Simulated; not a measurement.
`C=C(C)C(C)(C)C` → `C=CC` + `C=C(C)C`  (alkene loss)

Computed with an electronic-structure code on PBE0-D4/def2-TZVP structures; ΔE is electronic, products minus reactants. CCSD(T)/CBS adds triple-zeta CCSD(T) − MP2 to the extrapolated MP2 energy (def2 sets, frozen cores). This one scheme is used for every species. Functionals use def2-TZVPP.

```tsv
level	ΔE (kcal/mol)
r2SCAN	22.0
MP2/def2-SVP	29.7
```

Problem. What does CCSD(T)/CBS give? (Estimate.)

Solution. The program gave: +24.3 kcal/mol. The listed levels differ from it by -2.3, 5.4 kcal/mol.

Largest T1 diagnostic among the species: 0.010.

From BLYP to BHLYP (50 % exact exchange), in def2-TZVPP and without D4, ΔE moves by +9.2 kcal/mol. Leaving LDA and LC-ωPBE aside and taking each functional with its dispersion term where it has one, the values, not all of them listed here, spread over 9.5 kcal/mol, from BLYP-D4 to PBE-QIDH. LDA lies +15.1 kcal/mol from PBE without D4. In def2-TZVPP, CCSD(T) changes the Hartree–Fock value by +13.6 kcal/mol (the triples alone add +1.4 kcal/mol) and MP2 changes it by +17.3 kcal/mol.

CCSD(T)/CBS has its own doubt, a few kJ/mol and more with outer-core shells, so smaller differences from it don't rank the levels.

Wall-clock times of runs on species here: PBE0-D4/def2-TZVP vibrational analysis (2 runs), 38 to 95 s each. They ran on 2 to 4 threads of Arm Neoverse V1 (where recorded). Some shared hosts; development build.
